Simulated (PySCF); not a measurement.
# Circular dichroism: `InChI=1S/C4H8O3Si/c1-3-5-2-4(7-3)8-6-1/h3-4H,1-2,8H2/t3-,4+/m0/s1`

Geometry:
```json
{"atom": "C1", "x (Å)": "-1.305", "y (Å)": "1.054", "z (Å)": "0.613"}
{"atom": "O2", "x (Å)": "-0.288", "y (Å)": "1.743", "z (Å)": "-0.052"}
{"atom": "Si3", "x (Å)": "1.232", "y (Å)": "1.207", "z (Å)": "-0.233"}
{"atom": "C4", "x (Å)": "1.091", "y (Å)": "-0.682", "z (Å)": "0.019"}
{"atom": "C5", "x (Å)": "0.220", "y (Å)": "-1.370", "z (Å)": "-1.028"}
{"atom": "O6", "x (Å)": "-1.093", "y (Å)": "-0.990", "z (Å)": "-0.653"}
{"atom": "C7", "x (Å)": "-1.033", "y (Å)": "-0.461", "z (Å)": "0.654"}
{"atom": "O8", "x (Å)": "0.226", "y (Å)": "-0.742", "z (Å)": "1.171"}
{"atom": "H9", "x (Å)": "-1.388", "y (Å)": "1.427", "z (Å)": "1.639"}
{"atom": "H10", "x (Å)": "-2.241", "y (Å)": "1.229", "z (Å)": "0.077"}
{"atom": "H11", "x (Å)": "2.082", "y (Å)": "1.693", "z (Å)": "0.852"}
{"atom": "H12", "x (Å)": "1.572", "y (Å)": "1.583", "z (Å)": "-1.596"}
{"atom": "H13", "x (Å)": "1.990", "y (Å)": "-1.241", "z (Å)": "0.265"}
{"atom": "H14", "x (Å)": "0.306", "y (Å)": "-2.464", "z (Å)": "-0.980"}
{"atom": "H15", "x (Å)": "0.412", "y (Å)": "-1.030", "z (Å)": "-2.047"}
{"atom": "H16", "x (Å)": "-1.790", "y (Å)": "-0.946", "z (Å)": "1.287"}
```

Method: TDDFT CAM-B3LYP/def2-SVPD circular dichroism and optical rotation, one conformer, gas phase in PySCF. Geometry: GFN2-xTB.

Task: Assign R or S to each stereocentre.

Result: C4 R, C7 S.

Task: List the lowest 12 singlet excitations with oscillator and rotatory strengths.

Result: Rotatory strengths R in 10⁻⁴⁰ esu² cm², velocity form and length form (origin at the centre of mass); f in length form.
| state | E (eV) | λ (nm) | f | R (velocity) | R (length) | main |
| --- | --- | --- | --- | --- | --- | --- |
| 1 | 6.43 | 193 | 0.010 | -12.2 | -11.2 | HOMO→LUMO 0.83 |
| 2 | 6.95 | 178 | 0.004 | -12.6 | -13.2 | HOMO→LUMO+1 0.80 |
| 3 | 7.27 | 171 | 0.004 | -9.8 | -9.9 | HOMO−1→LUMO 0.69 |
| 4 | 7.38 | 168 | 0.010 | +26.5 | +25.9 | HOMO−2→LUMO 0.69, HOMO−2→LUMO+1 0.09 |
| 5 | 7.62 | 163 | 0.029 | +27.8 | +26.4 | HOMO→LUMO+4 0.58, HOMO→LUMO+2 0.18 |
| 6 | 7.69 | 161 | 0.030 | +21.1 | +21.1 | HOMO−1→LUMO+1 0.49, HOMO→LUMO+3 0.24 |
| 7 | 7.79 | 159 | 0.020 | -11.4 | -12.3 | HOMO→LUMO+2 0.28, HOMO→LUMO+4 0.20 |
| 8 | 7.88 | 157 | 0.008 | +2.7 | +2.9 | HOMO→LUMO+5 0.37, HOMO→LUMO+3 0.15 |
| 9 | 8.01 | 155 | 0.037 | +10.9 | +9.8 | HOMO→LUMO+2 0.26, HOMO→LUMO+5 0.20 |
| 10 | 8.07 | 154 | 0.037 | +12.5 | +11.6 | HOMO−2→LUMO+1 0.46, HOMO−2→LUMO+4 0.23 |
| 11 | 8.29 | 149 | 0.008 | -2.8 | -1.8 | HOMO→LUMO+6 0.20, HOMO→LUMO+7 0.18 |
| 12 | 8.36 | 148 | 0.014 | -10.4 | -9.7 | HOMO−1→LUMO+4 0.39, HOMO→LUMO+7 0.27 |

Among the states computed, the strongest CD band (largest |R|) is state 5. The largest dissymmetry factor in size, g = 4R/(D+G), with D and G the electric and magnetic dipole strengths, is -0.028 for state 3 (velocity form, f = 0.004), among bands with |R| over 0.5. The mirror image has the same energies and oscillator strengths and all R with the opposite sign.

The PySCF run behind this (16 atoms in its input) took 2.2 min on one thread of Arm Neoverse V1, with a peak memory of 1.1 GiB. The host was shared with other jobs, which can slow a run.
